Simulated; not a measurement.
A geometry optimisation was started from the structure below. BiCl3, start shape: T-shaped; pre-relaxed with PBE0-D3(BJ)/def2-TZVP with def2 ECPs. The geometry shown is the pre-relaxed one.

```xyz
4

Bi    -0.4738     0.0000     0.0000
Cl    -0.7255     0.0000     2.5309
Cl    -0.7255     0.0000    -2.5309
Cl     1.9247     0.0000     0.0000
```
Charge 0, spin multiplicity 1.

Calculation: frozen-core MP2/def2-TZVP with def2 ECPs, restricted as run.

After 13 energy evaluations the energy has fallen by 4.47 kJ/mol and the intended bonds are there, in a shape that is trigonal planar. The end point (D3h): first-order saddle, 125i cm⁻¹. The lowest imaginary mode moves mainly Cl2, Cl3, Cl4, Bi1.
Followed downhill from there, the structure relaxes by a further 124.0 kJ/mol and now the bonds are those of the previous point, in a shape that is pyramidal, angles summing to 293° (now against before: Bi–Cl 2.42 against 2.49 Å; sorted bond angles differing by up to 22°). The end point (C3v): minimum.

Final geometry:
```xyz
4

Bi    -0.0001    -0.7678     0.0000
Cl    -1.0512     0.4220     1.8207
Cl    -1.0512     0.4220    -1.8207
Cl     2.1024     0.4218     0.0000
```

Spin–orbit coupling is left out, which matters for heavy atoms. Bonds are judged by distance (1.2 times the sum of covalent radii, 1.32 for bridging hydrogen, 1.5 where pieces are held stiffly; atoms across a flat four-ring of two O, N, S or halogen bridges, and doubly bridged s-block atoms, are not joined).

The first relaxation and Hessian took about 4 core-minutes (a rough figure).
